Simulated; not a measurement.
Reactions of C$_{3}$H$_{10}$F$_{2}$OSi$_{2}$, SMILES `CO[SiH](F)CC[SiH2]F`.

Computed with an electronic-structure code on PBE0-D4/def2-TZVP structures; ΔE is electronic, products minus reactants. CBS: MP2 limit from def2 TZ/QZ plus the TZ coupled-cluster correction, frozen cores. This one scheme is used for every species, atoms too. Functionals use def2-TZVPP. No spin–orbit coupling; open shells (•) take unrestricted orbitals. Spin–orbit coupling would lower the free atoms: a little for C, F, O, Si. For Ge, Se outer-core shells are correlated without core-valence functions, so the limit isn't a true one: a few kJ/mol of doubt a bond, and 10 to 20 or more in all where bonds break to atoms. Scalar relativity is left out up to krypton. One conformer a species, not always the lowest.

```json
{"reaction": "`CO[SiH](F)CC[SiH2]F` + ethylene → `C=C[SiH](F)OC` + `CC[SiH2]F`", "CCSD(T)/CBS(def2) (kJ/mol)": "?"}
{"reaction": "`CO[SiH](F)CC[SiH2]F` + `C#CN` → `C#C[SiH](F)OC` + `NCC[SiH2]F`", "CCSD(T)/CBS(def2) (kJ/mol)": "?"}
{"reaction": "`CO[SiH](F)CC[SiH2]F` + CH₃OH → `CO[SiH](F)OC` + `CC[SiH2]F`", "CCSD(T)/CBS(def2) (kJ/mol)": "-122"}
{"reaction": "`CO[SiH](F)CC[SiH2]F` + `C[SeH]` → `CO[SiH](F)[Se]C` + `CC[SiH2]F`", "CCSD(T)/CBS(def2) (kJ/mol)": "-65"}
{"reaction": "`CO[SiH](F)CC[SiH2]F` + H₂ → `CC[SiH2]F` + `CO[SiH2]F`", "CCSD(T)/CBS(def2) (kJ/mol)": "-19"}
{"reaction": "`CO[SiH](F)CC[SiH2]F` → `CC[SiH2]F` + `CO[Si]F`", "CCSD(T)/CBS(def2) (kJ/mol)": "135"}
{"reaction": "`CO[SiH](F)CC[SiH2]F` + NH₃ → `NCC[SiH2]F` + `CO[SiH2]F`", "CCSD(T)/CBS(def2) (kJ/mol)": "76"}
{"reaction": "`CO[SiH](F)CC[SiH2]F` → 3 C• + 2 F• + 10 H• + O• + 2 Si•", "CCSD(T)/CBS(def2) (kJ/mol)": "?"}
{"reaction": "`CO[SiH](F)CC[SiH2]F` + `[OH][GeH3]` → `CO[SiH](F)[O][GeH3]` + `CC[SiH2]F`", "CCSD(T)/CBS(def2) (kJ/mol)": "-143"}
{"reaction": "`CO[SiH](F)CC[SiH2]F` + silanol → `CO[SiH](F)O[SiH3]` + `CC[SiH2]F`", "CCSD(T)/CBS(def2) (kJ/mol)": "-141"}
```

Problem. Fill in the missing values. (An estimate is asked.)

Solution. Computed: `CO[SiH](F)CC[SiH2]F` + ethylene → `C=C[SiH](F)OC` + `CC[SiH2]F`: -8.1 kJ/mol; `CO[SiH](F)CC[SiH2]F` + `C#CN` → `C#C[SiH](F)OC` + `NCC[SiH2]F`: -34.2 kJ/mol; `CO[SiH](F)CC[SiH2]F` → 3 C• + 2 F• + 10 H• + O• + 2 Si•: +7014.9 kJ/mol.

Largest T1 diagnostic: 0.014, for `CO[Si]F`.

Wall-clock times of runs on species here (2 to 18 atoms): PBE0-D4/def2-TZVPP single point (19 runs), 0.05 to 17 s each on 2 to 4 threads, plus one NVIDIA H100 GPU for 6 of the runs; CCSD(T)/def2-TZVPP single point (19 runs), 0.1 s to 4.5 min each on 2 to 4 threads, plus one NVIDIA H100 GPU for 7 of the runs; PBE0-D4/def2-TZVP relaxation (19 runs), 0.15 s to 1.7 min each on 2 to 4 threads, plus one NVIDIA H100 GPU for 7 of the runs; PBE0-D4/def2-TZVP vibrational analysis (14 runs), 0.15 s to 3.2 min each on 2 to 4 threads, plus one NVIDIA H100 GPU for 2 of the runs. They ran on various AMD EPYC, Arm Neoverse and Intel Xeon processors (where recorded). Some hosts and some GPUs were shared, so the times are rough. The program was a development build.
